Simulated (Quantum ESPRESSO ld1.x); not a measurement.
The run below uses ld1.x (Quantum ESPRESSO 7.5).

```
 &input
    atom='Cf',
    iswitch=1,
    rel=2,
    dft='PBESOL',
    config='[Rn] 5f8 7d1',
    rel_dist='energy',
    verbosity='high',
    lsmall=.true.,
    prefix='ld1',
    max_out_wfc=37,
    file_charge='ld1.rho',
 /
```

Command: `OMP_NUM_THREADS=1 ld1.x < ld1.in > ld1.out`

It prints (banner and zero overlaps left out):

```
     Program LD1 v.7.5 starts

     --------------------------- All-electron run ----------------------------

     dirac relativistic calculation

     atomic number is 98.00
     dft =PBESOL   lsd =0 sic =0 latt =0  beta=0.20 tr2=1.0E-14
     Exchange-correlation= PBESOL
                           (   1   4  10   8   0   0   0)
     mesh =2149 r(mesh) =  99.38811 a.u. xmin = -8.00 dx = 0.00800
     1 Ry =  13.60569312 eV, c = 137.03599908

     n l j   nl                  e(Ry)          e(Ha)          e(eV)
     Spin orbit split results
     1 0 0.5 1S 1( 2.00)   -9955.478445073   -4977.739222536-135451.1846162
     2 0 0.5 2S 1( 2.00)   -1907.581795360    -953.790897680 -25953.9725147
     2 1 0.5 2P 1( 2.00)   -1842.315550827    -921.157775414 -25065.9800203
     2 1 1.5 2P 1( 4.00)   -1454.939648267    -727.469824133 -19795.4623668
     3 0 0.5 3S 1( 2.00)    -493.203047048    -246.601523524  -6710.3693055
     3 1 0.5 3P 1( 2.00)    -463.702211313    -231.851105657  -6308.9899876
     3 1 1.5 3P 1( 4.00)    -372.958853794    -186.479426897  -5074.3637122
     4 0 0.5 4S 1( 2.00)    -132.296271429     -66.148135715  -1799.9824704
     4 1 0.5 4P 1( 2.00)    -118.799086499     -59.399543249  -1616.3439142
     4 1 1.5 4P 1( 4.00)     -94.383614352     -47.191807176  -1284.1544927
     3 2 1.5 3D 1( 4.00)    -327.765743032    -163.882871516  -4459.4801159
     3 2 2.5 3D 1( 6.00)    -310.089483872    -155.044741936  -4218.9823582
     5 0 0.5 5S 1( 2.00)     -32.417511702     -16.208755851   -441.0627160
     5 1 0.5 5P 1( 2.00)     -26.935453966     -13.467726983   -366.4755208
     5 1 1.5 5P 1( 4.00)     -20.703804207     -10.351902104   -281.6896065
     4 2 1.5 4D 1( 4.00)     -73.384411643     -36.692205822   -998.4457848
     4 2 2.5 4D 1( 6.00)     -69.009895988     -34.504947994   -938.9274673
     6 0 0.5 6S 1( 2.00)      -6.855719881      -3.427859940    -93.2768208
     5 2 1.5 5D 1( 4.00)     -12.751543977      -6.375771988   -173.4935942
     5 2 2.5 5D 1( 6.00)     -11.821650402      -5.910825201   -160.8417476
     4 3 2.5 4F 1( 6.00)     -41.338622211     -20.669311105   -562.4406079
     4 3 3.5 4F 1( 8.00)     -40.139487329     -20.069743665   -546.1255467
     6 1 0.5 6P 1( 2.00)      -5.176840825      -2.588420413    -70.4345076
     6 1 1.5 6P 1( 4.00)      -4.088469206      -2.044234603    -55.6264574
     5 3 2.5 5F 1( 6.00)      -3.165386461      -1.582693230    -43.0672768
     5 3 3.5 5F 1( 2.00)      -3.030329627      -1.515164813    -41.2297350
     7 2 1.5 7D 1( 1.00)      -0.968271613      -0.484135806    -13.1740064
     7 2 2.5 7D 1( 0.00)      -0.947095191      -0.473547595    -12.8858865
     Averaged results
     1 0     1S 1( 2.00)   -9955.478445073   -4977.739222536-135451.1846162
     2 0     2S 1( 2.00)   -1907.581795360    -953.790897680 -25953.9725147
     2 1     2P 1( 6.00)   -1584.064949120    -792.032474560 -21552.3015846
     3 0     3S 1( 2.00)    -493.203047048    -246.601523524  -6710.3693055
     3 1     3P 1( 6.00)    -403.206639634    -201.603319817  -5485.9058040
     4 0     4S 1( 2.00)    -132.296271429     -66.148135715  -1799.9824704
     4 1     4P 1( 6.00)    -102.522105068     -51.261052534  -1394.8842999
     3 2     3D 1(10.00)    -317.159987536    -158.579993768  -4315.1814613
     5 0     5S 1( 2.00)     -32.417511702     -16.208755851   -441.0627160
     5 1     5P 1( 6.00)     -22.781020793     -11.390510397   -309.9515779
     4 2     4D 1(10.00)     -70.759702250     -35.379851125   -962.7347943
     6 0     6S 1( 2.00)      -6.855719881      -3.427859940    -93.2768208
     5 2     5D 1(10.00)     -12.193607832      -6.096803916   -165.9024862
     4 3     4F 1(14.00)     -40.653402278     -20.326701139   -553.1177158
     6 1     6P 1( 6.00)      -4.451259746      -2.225629873    -60.5624741
     5 3     5F 1( 8.00)      -3.088211127      -1.544105564    -42.0172529
     7 2     7D 1( 1.00)      -0.955565759      -0.477782880    -13.0011345

     final scf error:  6.3E-15 reached in  34 iterations

     Etot =  -66197.899844 Ry,  -33098.949922 Ha, -900668.310670 eV

     Ekin =   84557.716933 Ry,   42278.858466 Ha, 1150466.347766 eV
     Encl = -173875.333168 Ry,  -86937.666584 Ha,-2365694.424737 eV
     Eh   =   24180.612147 Ry,   12090.306074 Ha,  328993.988399 eV
     Exc  =   -1060.895756 Ry,    -530.447878 Ha,  -14434.222098 eV

     normalization and overlap integrals

     s(1S/1S) =  1.000000  <r> =   0.0124  <r2> =    0.0002  r(max) =   0.0072
     LC norm =  0.85150624 + SC norm =  0.14849376 =  1.00000000
     s(2S/2S) =  1.000000  <r> =   0.0511  <r2> =    0.0032  r(max) =   0.0438
     LC norm =  0.96456312 + SC norm =  0.03543688 =  1.00000000
     s(2P/2P) =  1.000000  <r> =   0.0410  <r2> =    0.0022  r(max) =   0.0315
     LC norm =  0.96444565 + SC norm =  0.03555435 =  1.00000000
     s(2P/2P) =  1.000000  <r> =   0.0521  <r2> =    0.0033  r(max) =   0.0404
     LC norm =  0.97080557 + SC norm =  0.02919443 =  1.00000000
     s(3S/3S) =  1.000000  <r> =   0.1335  <r2> =    0.0206  r(max) =   0.1248
     LC norm =  0.98773457 + SC norm =  0.01226543 =  1.00000000
     s(3P/3P) =  1.000000  <r> =   0.1250  <r2> =    0.0184  r(max) =   0.1152
     LC norm =  0.98778358 + SC norm =  0.01221642 =  1.00000000
     s(3P/3P) =  1.000000  <r> =   0.1448  <r2> =    0.0244  r(max) =   0.1341
     LC norm =  0.98966429 + SC norm =  0.01033571 =  1.00000000
     s(4S/4S) =  1.000000  <r> =   0.2884  <r2> =    0.0941  r(max) =   0.2756
     LC norm =  0.99543722 + SC norm =  0.00456278 =  1.00000000
     s(4P/4P) =  1.000000  <r> =   0.2858  <r2> =    0.0932  r(max) =   0.2712
     LC norm =  0.99554445 + SC norm =  0.00445555 =  1.00000000
     s(4P/4P) =  1.000000  <r> =   0.3241  <r2> =    0.1193  r(max) =   0.3082
     LC norm =  0.99626977 + SC norm =  0.00373023 =  1.00000000
     s(3D/3D) =  1.000000  <r> =   0.1244  <r2> =    0.0182  r(max) =   0.1030
     LC norm =  0.98976613 + SC norm =  0.01023387 =  1.00000000
     s(3D/3D) =  1.000000  <r> =   0.1301  <r2> =    0.0197  r(max) =   0.1072
     LC norm =  0.99021448 + SC norm =  0.00978552 =  1.00000000
     s(5S/5S) =  1.000000  <r> =   0.5890  <r2> =    0.3881  r(max) =   0.5661
     LC norm =  0.99843746 + SC norm =  0.00156254 =  1.00000000
     s(5P/5P) =  1.000000  <r> =   0.6082  <r2> =    0.4156  r(max) =   0.5752
     LC norm =  0.99854148 + SC norm =  0.00145852 =  1.00000000
     s(5P/5P) =  1.000000  <r> =   0.6885  <r2> =    0.5322  r(max) =   0.6486
     LC norm =  0.99880873 + SC norm =  0.00119127 =  1.00000000
     s(4D/4D) =  1.000000  <r> =   0.3183  <r2> =    0.1167  r(max) =   0.2961
     LC norm =  0.99648394 + SC norm =  0.00351606 =  1.00000000
     s(4D/4D) =  1.000000  <r> =   0.3294  <r2> =    0.1247  r(max) =   0.3058
     LC norm =  0.99665211 + SC norm =  0.00334789 =  1.00000000
     s(6S/6S) =  1.000000  <r> =   1.2736  <r2> =    1.8083  r(max) =   1.1724
     LC norm =  0.99960290 + SC norm =  0.00039710 =  1.00000000
     s(5D/5D) =  1.000000  <r> =   0.7551  <r2> =    0.6473  r(max) =   0.6914
     LC norm =  0.99901871 + SC norm =  0.00098129 =  1.00000000
     s(5D/5D) =  1.000000  <r> =   0.7824  <r2> =    0.6948  r(max) =   0.7139
     LC norm =  0.99907713 + SC norm =  0.00092287 =  1.00000000
     s(4F/4F) =  1.000000  <r> =   0.3132  <r2> =    0.1142  r(max) =   0.2564
     LC norm =  0.99699336 + SC norm =  0.00300664 =  1.00000000
     s(4F/4F) =  1.000000  <r> =   0.3185  <r2> =    0.1179  r(max) =   0.2605
     LC norm =  0.99706255 + SC norm =  0.00293745 =  1.00000000
     s(6P/6P) =  1.000000  <r> =   1.3997  <r2> =    2.1929  r(max) =   1.2700
     LC norm =  0.99967334 + SC norm =  0.00032666 =  1.00000000
     s(6P/6P) =  1.000000  <r> =   1.6173  <r2> =    2.9242  r(max) =   1.4667
     LC norm =  0.99975467 + SC norm =  0.00024533 =  1.00000000
     s(5F/5F) =  1.000000  <r> =   1.0746  <r2> =    1.3768  r(max) =   0.8513
     LC norm =  0.99948997 + SC norm =  0.00051003 =  1.00000000
     s(5F/5F) =  1.000000  <r> =   1.1010  <r2> =    1.4471  r(max) =   0.8651
     LC norm =  0.99951153 + SC norm =  0.00048847 =  1.00000000
     s(7D/7D) =  1.000000  <r> =   4.9056  <r2> =   26.6480  r(max) =   4.7542
     LC norm =  0.99996593 + SC norm =  0.00003407 =  1.00000000
     s(7D/7D) =  1.000000  <r> =   5.0004  <r2> =   27.7127  r(max) =   4.8697
     LC norm =  0.99996645 + SC norm =  0.00003355 =  1.00000000

     LC charge = 94.11887898 + SC charge =  0.88112102 = 95.00000000

     ------------------------ End of All-electron run ------------------------
```

Run on one thread of a shared host, so times are rough (Intel(R) Xeon(R) Processor @ 2.60GHz): 0.58 s of CPU time, 2 s wall, 34 iterations on 2149 mesh points.
